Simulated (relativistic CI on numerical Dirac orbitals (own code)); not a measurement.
**Electric-dipole lines of Rf⁸⁴⁺**

Calculated at this level of theory: Dirac-Coulomb-Breit CI, KLI orbitals optimised for each configuration, QED by a radiative potential, unscaled Slater integrals (own radial code, finite nucleus).

CI space (outside the closed core [Ne]): 3s2.3p6.3d2, 3s2.3p5.3d3, 3s.3p6.3d3, 3s2.3p6.3d.4s, 3s2.3p6.3d.4p, 3s2.3p6.3d.4d, 3s2.3p5.3d2.4s, 3s2.3p6.3d.4f, 3s2.3p5.3d2.4p, 3s2.3p6.4s2, 3s2.3p5.3d2.4d, 3s2.3p6.4s.4p, 3s.3p6.3d2.4s, 3s2.3p6.3d.5s, 3s2.3p6.3d.5p, 3s2.3p6.4p.4d, 3s.3p6.3d2.4p, 3s2.3p6.3d.5d, 3s2.3p6.3d.5f, 3s2.3p6.3d.5g, 3s2.3p6.3d.6p, 3s2.3p6.3d.6f, 3p6.3d4, 3p5.3d5, 3p5.3d4.4s, 3s2.3p6.4s.4d, 3s2.3p5.4s2.4d, 3s2.3p6.4p2, 3s2.3p5.4s.4p2, 3p6.3d3.4s, 3p5.3d3.4s2, 3s.3p6.3d.4s2, 3s.3p6.4s2.4p, 3s.3p6.4s2.4d. Double excitations out of closed p, d and f shells are left out; levels of such configurations are missing from the list, as are those of other unlisted configurations, and high levels can miss mixing partners. These lack a partner that the ground configuration has and come out too high: 3s2.3p5.3d2.4p, 3s2.3p5.3d2.4d.

| λ vac (nm) | Lower | Upper | A (s⁻¹) | E lower (eV) | E upper (eV) |
| --- | --- | --- | --- | --- | --- |
| 0.20285 | 3s2.3p6.3d2 3F_2 [1] | 3s2.3p5.3d2.4d 3F°_2 [368] | 8.08e+14 | 0.00 | 6112.14 |
| 0.20285 | 3s2.3p6.3d2 3F_2 [1] | 3s2.3p5.3d2.4d 3G°_3 [367] | 4.83e+14 | 0.00 | 6112.10 |
| 0.20296 | 3s2.3p6.3d2 3F_2 [1] | 3s2.3p5.3d2.4d 3G°_3 [364] | 2.91e+14 | 0.00 | 6108.66 |
| 0.21124 | 3s2.3p6.3d2 3F_2 [1] | 3s2.3p6.3d.4f 3G°_3 [320] | 1.41e+15 | 0.00 | 5869.27 |
| 0.21173 | 3s2.3p6.3d2 3F_2 [1] | 3s2.3p6.3d.4f 3F°_2 [318] | 6.15e+14 | 0.00 | 5855.76 |
| 0.21230 | 3s2.3p6.3d2 3P_0 [2] | 3s2.3p6.3d.4f 3D°_1 [322] | 8.73e+14 | 40.06 | 5880.01 |
| 0.22333 | 3s2.3p6.3d2 3F_3 [3] | 3s2.3p6.3d.4f 3G°_4 [325] | 7.60e+14 | 362.57 | 5914.13 |
| 0.22376 | 3s2.3p6.3d2 3P_2 [4] | 3s2.3p6.3d.4f 3F°_3 [326] | 6.89e+14 | 378.89 | 5919.95 |
| 0.22380 | 3s2.3p6.3d2 1G_4 [5] | 3s2.3p6.3d.4f 3H°_5 [327] | 7.73e+14 | 383.43 | 5923.36 |
| 0.22383 | 3s2.3p6.3d2 3P_1 [6] | 3s2.3p6.3d.4f 3P°_2 [329] | 7.03e+14 | 388.55 | 5927.67 |
| 0.25369 | 3s2.3p6.3d2 3F_2 [1] | 3s2.3p5.3d2.4s 3G°_3 [171] | 1.86e+14 | 0.00 | 4887.15 |
| 0.51234 | 3s2.3p6.3d2 3F_2 [1] | 3s2.3p5.3d3 3D°_1 [83] | 9.78e+13 | 0.00 | 2419.95 |
| 0.51581 | 3s2.3p6.3d2 1G_4 [5] | 3s2.3p5.3d3 1F°_3 [97] | 7.55e+13 | 383.43 | 2787.13 |
| 0.51751 | 3s2.3p6.3d2 3F_3 [3] | 3s2.3p5.3d3 3D°_2 [92] | 7.34e+13 | 362.57 | 2758.34 |
| 0.51845 | 3s2.3p6.3d2 1G_4 [5] | 3s2.3p5.3d3 1G°_4 [94] | 8.70e+13 | 383.43 | 2774.87 |
| 0.52028 | 3s2.3p6.3d2 3F_4 [11] | 3s2.3p5.3d3 3G°_5 [115] | 6.64e+13 | 737.17 | 3120.21 |
| 0.52533 | 3s2.3p6.3d2 3F_2 [1] | 3s2.3p5.3d3 3F°_2 [82] | 5.47e+13 | 0.00 | 2360.13 |
| 0.53669 | 3s2.3p5.3d3 3H°_6 [17] | 3s.3p6.3d3 3G_5 [112] | 7.34e+13 | 797.21 | 3107.35 |
| 1.4314 | 3s2.3p6.3d2 1G_4 [5] | 3s2.3p5.3d3 1G°_4 [65] | 6.76e+12 | 383.43 | 1249.63 |
| 1.4333 | 3s2.3p6.3d2 3F_2 [1] | 3s2.3p5.3d3 3G°_3 [31] | 5.60e+12 | 0.00 | 865.03 |

Terms are leading LS components. Brackets give the number of a level in order of energy, since labels repeat. The list gives strong lines, with weight on those to low levels, without lines whose two gauges differ by over a factor of 2.5, among the lowest 400 of 2019 levels, so that lines to higher ones, which can be the strongest, are missing. Levels whose partners in the same complex of configurations lie outside the list can be far off, and so can their lines. Rates are taken at the computed energies, electric ones in the length gauge.

At this charge energies of transitions that change n are usually good to better than 1 %, and those within a shell (Δn = 0) to a few per cent.

**Question.** From the table, what is the radiative lifetime of 3s2.3p5.3d2.4d 3F°_2?

**Answer.** The listed rates from this level add up to about 8.08e+14 s⁻¹, 100 % of its decay; with all channels τ = 1.23e-15 s.

LS names give the leading component of a level, which can be under half, so a name can repeat, a term be missing and a line seem to break the LS rules.

Time and hardware: the calculation behind this took 4.2 s of wall time on one thread of Arm Neoverse V1. The host was shared with other jobs.
